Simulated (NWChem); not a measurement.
|  | SMILES | formula | geometry optimised at |
|---|---|---|---|
| A | [N](=C=O)[Al]([Cl])[F] | CAlClFNO | PBE0/def2-SVP |
| B | [SH][Mg][SH] | MgH2S2 | PBE0/def2-SVP |
| C | C[CH](C)[MgH] | C3H8Mg | B3LYP/6-31G* (spherical d) |
| D | [SiH3][Mg][Cl] | MgSiH3Cl | PBE0/def2-SVP |

### Question
Rank by dipole moment, lowest first, as NWChem gives it at PBE/6-31G*. Flexible species stand in one conformer each, which need not be the lowest.

### Answer
A (0.23 D), C (0.70 D), B (1.21 D), D (1.68 D)
